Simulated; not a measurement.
Values are calculated unless marked as measured or tabulated.
Pu55+, configuration [Kr] 4d3. Level of theory: Dirac Kohn-Sham, LDA (Slater exchange, Perdew-Wang correlation), spin-unpolarised, spherical densities, point nucleus; open shells fill j = l - 1/2 first (a radial shooting solver on a logarithmic mesh with Libxc functionals).

Normalised radial functions P(r) = r R(r) (large component), r in bohr:

```
   r/bohr * 4p1/2 (the largest magnitude, 2.2, reaches the edge; | marks zero)
0.0006788                             |*
0.0008561                             |*
 0.001088                             |*
 0.001384                             |*
 0.001759                             |*
 0.002218                             | *
  0.00282                             | *
 0.003585                             |  *
 0.004557                             |   *
 0.005747                             |   *
 0.007306                             |     *
 0.009287                             |      *
  0.01181                             |        *
  0.01489                             |         *
  0.01893                             |           *
  0.02406                             |           *
  0.03059                             |          *
  0.03858                             |       *
  0.04904                             |*
  0.06234                      *      |
  0.07925               *             |
  0.09995            *                |
   0.1271                 *           |
   0.1615                             | *
   0.2053                             |                 *
    0.259                             |                          *
   0.3292                             |                       *
   0.4185                             |             *
    0.532                             |    *
   0.6709                             |*
   0.8529                             *
```

4p1/2: eigenvalue -3907.8 eV, 2 radial nodes at r = 0.0511, 0.156 bohr, <r> = 0.279 bohr, 90 % of the charge inside 0.401 bohr.

The run behind this took 0.1 s of wall time on one thread (processor not recorded).
